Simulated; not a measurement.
Program: an electronic-structure code.

Input file:

```yaml
crystal:
  periodic: [false, false, false]
  atoms:
    - { symbol: B, position_ang: [-0.167212, -1.105183, -0.399132] }
    - { symbol: F, position_ang: [-0.017902, -2.401117, -0.16894] }
    - { symbol: O, position_ang: [0.904586, -0.349059, -0.670904] }
    - { symbol: H, position_ang: [1.721902, -0.831079, -0.677669] }
    - { symbol: H, position_ang: [-1.246012, -0.62193, -0.36066] }
    - { symbol: P, position_ang: [0.363528, 3.570621, 1.239587] }
    - { symbol: H, position_ang: [1.347146, 3.667963, 2.23642] }
    - { symbol: H, position_ang: [1.000929, 2.551443, 0.517117] }
    - { symbol: H, position_ang: [-0.476065, 2.71364, 1.968983] }
basis:
  gaussian: { orbitals: "6-31G*" }
hamiltonian:
  xc: hf
neb:
  order_check: false
  images: 7
  f_tol: 0.05
  max_iterations: 8
  initial_path: linear
  final_atoms:
    - { symbol: B, position_ang: [0.14236965, 1.06593217, -0.53090045] }
    - { symbol: F, position_ang: [1.09230896, -0.93273539, 2.33426295] }
    - { symbol: O, position_ang: [0.33169947, -0.24533737, -0.22297875] }
    - { symbol: H, position_ang: [-0.00886839, -0.84930003, -0.87007679] }
    - { symbol: H, position_ang: [-0.41776139, 1.35190671, -1.54443853] }
    - { symbol: P, position_ang: [0.90459948, 2.43213433, 0.59989969] }
    - { symbol: H, position_ang: [-0.17805608, 3.32324002, 0.60520361] }
    - { symbol: H, position_ang: [0.7015882, 1.86128707, 1.86237453] }
    - { symbol: H, position_ang: [0.8630201, -0.81182852, 1.45145573] }
  n_images: 5
```

Command:

```bash
$ dft run input.yaml --threads 1 --pin off --max-ram 2048MiB --backend cpu --events-out ev --progress --plain --runs-dir out
```

**Question.** What does the program answer?

**Answer.** The program refused the input.

```
Error: YAML parse error: error: line 33 column 3: unknown field `n_images`, expected one of images, spring, climbing, order_check, relax_end_points, f_tol, exx_force_gate, max_iterations, max_displacement, density_extrapolation, optimiser, initial_path, freeze_fraction, magnetization_jump, magnetization_bend, levels_near_fermi, parallel_images, constraints, final_atoms
  --> <input>:33:3
   |
31 |     - { symbol: H, position_ang: [0.7015882, 1.86128707, 1.86237453…
32 |     - { symbol: H, position_ang: [0.8630201, -0.81182852, 1.4514557…
33 |   n_images: 5
   |   ^ unknown field `n_images`, expected one of images, spring, climbing, order_check, relax_end_points, f_tol, exx_force_gate, max_iterations, max_displacement, density_extrapolation, optimiser, initial_path, freeze_fraction, magnetization_jump, magnetization_bend, levels_near_fermi, parallel_images, constraints, final_atoms
```

The run behind this (9 atoms in its input) lasted 0.02 s of wall time on one thread of Arm Neoverse V2. The host was shared, and the program was a development build.
